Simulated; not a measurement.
```xyz
30

C     2.921    0.298    0.346
N     1.535    0.500    0.691
C     1.353    0.925    2.052
Ti    0.225    0.210   -0.647
O     0.807    0.760   -2.292
N    -0.182   -1.637   -0.652
C    -0.847   -2.186   -1.807
C     0.147   -2.634    0.330
N    -1.349    1.083   -0.068
C    -1.286    2.523   -0.033
C    -2.631    0.567    0.324
H     3.379   -0.490    0.962
H     3.513    1.215    0.490
H     3.022    0.003   -0.702
H     0.295    1.085    2.265
H     1.731    0.173    2.763
H     1.892    1.862    2.261
H     0.604    1.435   -2.936
H    -1.806   -2.652   -1.536
H    -0.235   -2.955   -2.301
H    -1.054   -1.406   -2.545
H     0.666   -2.181    1.175
H     0.797   -3.418   -0.091
H    -0.755   -3.136    0.712
H    -0.290    2.878   -0.322
H    -1.488    2.913    0.976
H    -2.014    2.984   -0.717
H    -2.629   -0.523    0.277
H    -3.436    0.939   -0.328
H    -2.887    0.864    1.352
```

Charge 0, multiplicity 1.

Problem. List the ωB97M-V/def2-TZVPP orbital energies in eV. (Estimate.)

Solution. Computed: Occupied: -4879.36, -547.94, -525.24, -456.46, -456.45, -456.44, -393.94, -393.86, -393.82, -281.94, -281.78, -281.75, -281.73, -281.72, -281.70, -68.50, -43.94, -43.84, -43.83, -29.08, -27.40, -27.23, -27.18, -22.39, -22.26, -22.24, -19.43, -19.32, -19.28, -15.83, -15.47, -15.33, -15.27, -15.07, -15.04, -14.99, -14.74, -14.68, -14.61, -13.24, -13.12, -13.09, -12.63, -12.52, -12.47, -11.73, -11.68, -11.12, -10.95, -10.86, -8.69, -8.48, -8.18. Lowest empty: 1.38, 1.70, 1.81, 2.36, 2.44, 2.54, 2.84, 3.43.

Wall-clock times of runs on this molecule (30 atoms): B97M-V/def2-TZVPP single point, 5.5 s; wB97M-V/def2-TZVPP single point, 7.5 s. They ran on one NVIDIA H100 GPU, with 11 threads of AMD EPYC 7R13. The hosts were shared with other jobs. The program was a development build.
